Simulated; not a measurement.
BeMe(CF3) (C2H3BeF3). The state is a singlet with charge 0. Geometry PBE0-D4/def2-SVP, basis def2-TZVP.

```xyz
9

Be   -0.007    0.002   -0.070
C    -0.445    0.014   -1.674
H     0.338   -0.417   -2.323
H    -0.640    1.036   -2.044
H    -1.365   -0.571   -1.854
C     0.434   -0.013    1.613
F     0.611   -1.263    2.094
F    -0.509    0.560    2.393
F     1.583    0.652    1.863
```

| run | HOMO (eV) | LUMO (eV) |
| --- | --- | --- |
| A | -7.30 | -1.50 |
| B | -8.22 | -0.84 |
| C | -10.41 | 0.25 |
| D | -10.38 | 0.09 |
| E | -11.74 | 1.31 |
| F | -7.63 | -1.11 |

LC-ωPBE has ω = 0.4 bohr⁻¹.

Task: The runs used BHLYP, CAM-B3LYP, LC-ωPBE, PBE, r2SCAN, r2SCANh. Estimate which is which.

Result: A PBE (0 % exact exchange); B r2SCANh (10 % exact exchange); C CAM-B3LYP (range-separated); D BHLYP (50 % exact exchange); E LC-ωPBE (range-separated); F r2SCAN (0 % exact exchange). Exact exchange lowers occupied and raises empty levels; among semilocal functionals meta-GGAs tend to open the gap a little, and such runs are hard to tell apart. The gap grows from 5.80 eV (PBE) to 13.05 eV (LC-ωPBE).

Run times: 6 timed runs behind this (inputs of 9 atoms) needed 1 to 2.2 s of wall time each (median 1.8 s), on 4 threads of Arm Neoverse V2. Of these: LC-wPBE/def2-TZVP single point, 1.2 s. The hosts were shared with other jobs. The program was a development build.
